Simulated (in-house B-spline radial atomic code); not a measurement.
Radial electron density of Db63+, [Kr] 4d6. Computed with a radial B-spline atomic code at the basis-set limit: Dirac-Hartree-Fock, average of configuration, Fermi nucleus of rms radius 5.95995 fm.

Columns: r (bohr), 4πr²n(r) (electrons per bohr), bar.

```
 0.00019    5.767 #
0.000228    7.523 ##
0.000273    9.691 ##
0.000328    12.44 ###
0.000392    15.74 ###
 0.00047    19.88 ####
0.000563     24.9 #####
0.000675    31.03 #######
0.000809     38.4 ########
0.000969    47.14 ##########
 0.00116    57.38 ############
 0.00139    69.28 ###############
 0.00167    82.99 ##################
   0.002    97.89 #####################
 0.00239    113.6 ########################
 0.00287    130.2 ############################
 0.00343    145.9 ###############################
 0.00411      160 ##################################
 0.00493      171 ####################################
  0.0059    177.4 ######################################
 0.00707    178.3 ######################################
 0.00848    173.8 #####################################
  0.0102    165.4 ###################################
  0.0122    156.8 #################################
  0.0146    152.4 ################################
  0.0175    156.2 #################################
  0.0209    169.4 ####################################
  0.0251    188.8 ########################################
    0.03    204.8 ###########################################
   0.036    208.1 ############################################
  0.0431    195.3 #########################################
  0.0517    175.4 #####################################
  0.0619    166.2 ###################################
  0.0741    176.8 #####################################
  0.0888    194.4 #########################################
   0.106    190.9 ########################################
   0.128    151.3 ################################
   0.153    104.3 ######################
   0.183    81.49 #################
   0.219    82.73 #################
   0.263    77.32 ################
   0.315    51.31 ###########
   0.377    22.14 #####
   0.452    5.755 #
   0.541   0.8623 
   0.649    0.065 
   0.777 0.002323 
   0.931  3.3e-05
```

On this grid the curve has 4 maxima, near 0.00707, 0.036, 0.0888, 0.219 bohr.

The 4d3/2 radial function P(r) = rR(r), positive near the nucleus, with its small component Q(r) (sign convention: Q ≈ (P' + κP/r)/2c):

| r (bohr) | P | Q |
| --- | --- | --- |
| 0.00239 | 0.002593 | 0.007688 |
| 0.00343 | 0.005724 | 0.01435 |
| 0.00493 | 0.0129 | 0.02633 |
| 0.00707 | 0.02918 | 0.04684 |
| 0.0102 | 0.06674 | 0.0808 |
| 0.0146 | 0.1469 | 0.1301 |
| 0.0209 | 0.3089 | 0.1926 |
| 0.03 | 0.6029 | 0.2521 |
| 0.0431 | 1.033 | 0.2699 |
| 0.0619 | 1.421 | 0.1989 |
| 0.0888 | 1.286 | 0.03671 |
| 0.128 | 0.1124 | -0.1228 |
| 0.183 | -1.597 | -0.1448 |
| 0.263 | -2.243 | -0.04963 |
| 0.377 | -1.254 | 0.0107 |
| 0.541 | -0.2587 | 0.007011 |
| 0.777 | -0.01396 | 0.0005491 |

Timing: a run of the calculation behind this needed 0.61 s on one thread (processor not recorded).
